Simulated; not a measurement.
The numbers below are computed, except where a source is named.
Ionisation ladder of actinium, from Ac XXIII to Ac XLIV. Each ion is in the ground configuration listed by NIST, and IE = E(next ion) - E(this ion). Code: a radial shooting solver on a logarithmic mesh with Libxc functionals. Model: non-relativistic Kohn-Sham, PBE, spin-polarised, spherical densities, point nucleus; open shells are filled with parallel spins first (spin-orbit coupling, left out, can overturn this in heavy ions); relativity is left out, which matters for an element this heavy.

species,configuration,E (hartree),"IE, Delta-SCF (eV)",-e(HOMO) (eV),HOMO,"IE, NIST (eV)",kind,error (eV)
Ac XXIII,[Kr] 4d10 4f14 5s2 5p5,-23547.2014,613.42,599.24,5p down,640,theory,-26.6
Ac XXIV,[Kr] 4d10 4f14 5s2 5p4,-23524.6585,641.78,627.60,5p down,670,theory,-28.2
Ac XXV,[Kr] 4d10 4f14 5s2 5p3,-23501.0736,677.59,662.91,5p up,710,theory,-32.4
Ac XXVI,[Kr] 4d10 4f14 5s2 5p2,-23476.1726,706.94,692.27,5p up,780,theory,-73.1
Ac XXVII,[Kr] 4d10 4f14 5s2 5p1,-23450.1930,736.24,721.60,5p up,820,theory,-83.8
Ac XXVIII,[Kr] 4d10 4f14 5s2,-23423.1367,817.23,802.10,5s,920,theory,-102.8
Ac XXIX,[Kr] 4d10 4f14 5s1,-23393.1042,850.36,835.08,5s up,950,theory,-99.6
Ac XXX,[Kr] 4d10 4f14,-23361.8540,1107.6,1078.5,4f,1030,theory,+77.6
Ac XXXI,[Kr] 4d10 4f13,-23321.1494,1166.6,1137.0,4f down,1100,theory,+66.6
Ac XXXII,[Kr] 4d10 4f12,-23278.2758,1226.7,1196.5,4f down,1170,theory,+56.7
Ac XXXIII,[Kr] 4d10 4f11,-23233.1961,1287.7,1257.0,4f down,1240,theory,+47.7
Ac XXXIV,[Kr] 4d10 4f10,-23185.8742,1349.7,1318.5,4f down,1310,theory,+39.7
Ac XXXV,[Kr] 4d10 4f9,-23136.2746,1412.6,1381.0,4f down,1380,theory,+32.6
Ac XXXVI,[Kr] 4d10 4f8,-23084.3632,1476.4,1444.3,4f down,1460,theory,+16.4
Ac XXXVII,[Kr] 4d10 4f7,-23030.1066,1557.2,1524.2,4f up,1530,theory,+27.2
Ac XXXVIII,[Kr] 4d10 4f6,-22972.8804,1623.9,1590.4,4f up,1610,theory,+13.9
Ac XXXIX,[Kr] 4d10 4f5,-22913.2018,1691.6,1657.6,4f up,1680,theory,+11.6
Ac XL,[Kr] 4d10 4f4,-22851.0366,1760.2,1725.7,4f up,1750,theory,+10.2
Ac XLI,[Kr] 4d10 4f3,-22786.3510,1829.7,1794.8,4f up,1820,theory,+9.7
Ac XLII,[Kr] 4d10 4f2,-22719.1123,1900.0,1864.7,4f up,1900,theory,0.0
Ac XLIII,[Kr] 4d10 4f1,-22649.2886,1971.2,1935.5,4f up,1970,theory,+1.2
Ac XLIV,[Kr] 4d10,-22576.8491,2310.3,2277.4,4d,2298,theory,+12.3

Reference values: NIST Atomic Spectra Database (exp. = measured, semi-emp. = semi-empirical, theory = theoretical value adopted there). The ionisation energy per charge of the ion left behind rises most, in proportion, at Ac XXX ([Kr] 4d10 4f14), from 29.323 to 36.921 eV. Relativity is left out here, which matters for elements this heavy. Open shells are spherical and high-spin; term and fine-structure splittings are not resolved.

Timing: 23 timed runs behind this took 0.13 to 0.2 s of wall time each (median 0.15 s), on one thread (processor not recorded).
